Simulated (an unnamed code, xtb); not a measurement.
**C2H6F2Sn: which of two isomers lies lower**

We compare I, `FC[CH2][SnH2][F]`, a singlet, with II, `C[CH2][SnH]([F])[F]`, a singlet. Both are isolated molecules in the gas phase, relaxed with B3LYP-D3(BJ)/def2-SVP; the shapes shown needn't be the lowest conformers.

I (Å):

```yaml
atoms:
  - { symbol: C, position_ang: [-0.8509, 0.6024, -1.3912] }
  - { symbol: C, position_ang: [0.2673, -0.4144, -1.2854] }
  - { symbol: F, position_ang: [-0.9936, 1.2583, -0.1730] }
  - { symbol: F, position_ang: [-2.0308, -2.0018, 0.2540] }
  - { symbol: Sn, position_ang: [-0.1025, -1.6986, 0.4284] }
  - { symbol: H, position_ang: [-1.8090, 0.1108, -1.6261] }
  - { symbol: H, position_ang: [-0.6401, 1.3672, -2.1596] }
  - { symbol: H, position_ang: [0.3078, -1.0498, -2.1836] }
  - { symbol: H, position_ang: [1.2462, 0.0757, -1.1656] }
  - { symbol: H, position_ang: [0.1309, -1.0001, 1.9756] }
  - { symbol: H, position_ang: [0.6026, -3.2618, 0.2787] }
```

II (Å):

```tsv
atom	x (Å)	y (Å)	z (Å)
C	-0.6333	2.0336	-0.9208
C	-1.3379	0.6955	-0.6901
F	1.6148	-0.7200	-0.5260
F	0.4308	0.3711	2.0493
Sn	-0.0681	-0.6221	0.4498
H	-1.2743	2.7165	-1.5023
H	-0.3903	2.5271	0.0327
H	0.3082	1.8992	-1.4753
H	-2.2759	0.8073	-0.1243
H	-1.5751	0.1780	-1.6326
H	-0.4099	-2.2197	0.9693
```

Question: Estimate E(II) − E(I) at the level CCSD(T)/def2-SVP + ΔMP2/def2-TZVPP.

Answer: Calculated at CCSD(T)/def2-SVP + ΔMP2/def2-TZVPP: E(II) − E(I) = −136.6 kJ/mol, so structure II lies lower.

The same difference at several levels:

| level | geometry | E(II) − E(I) (kJ/mol) | departure from the last row (kJ/mol) | job, with rough time for the two |
| --- | --- | --- | --- | --- |
| B3LYP-D3(BJ)/def2-SVP | B3LYP-D3(BJ)/def2-SVP | −121.7 | +14.9 | optimisation, 38 s |
| HF/def2-SVP | B3LYP-D3(BJ)/def2-SVP | −118.8 | +17.8 | part of the CCSD(T) run |
| MP2/def2-SVP | B3LYP-D3(BJ)/def2-SVP | −142.4 | −5.8 | part of the CCSD(T) run |
| CCSD(T)/def2-SVP | B3LYP-D3(BJ)/def2-SVP | −130.0 | +6.6 | single point |
| CCSD(T)/def2-SVP + ΔMP2/def2-TZVPP | B3LYP-D3(BJ)/def2-SVP | −136.6 |  | single point, 30 s |

As drawn, II has 1 F–Sn, 1 C–H in place of 1 C–F, 1 Sn–H.

The levels shown agree on the order. The largest departure from CCSD(T)/def2-SVP + ΔMP2/def2-TZVPP is that of HF/def2-SVP, 17.8 kJ/mol. Levels run at GFN2-xTB geometries aren't shown. The last row adds to CCSD(T) the change of the MP2 difference between the two basis sets, here −6.6 kJ/mol.

With harmonic frequencies from B3LYP-D3(BJ)/def2-SVP (ideal gas, rigid rotor, one conformer each, 298.15 K, 1 atm): on the last row, ΔE + ΔZPE = −131.1 kJ/mol. A mode under 50 cm⁻¹ makes harmonic enthalpies and free energies unreliable, so none is given.

The correlated steps freeze 8 core orbitals; the filled d shell of Sn is correlated, in a basis made for valence electrons. Atoms past krypton carry core potentials in the def2 sets and no spin–orbit term is included. Run with the unnamed code; the last row on 2 threads of Intel(R) Xeon(R) 6975P-C (Granite Rapids) on a shared host.
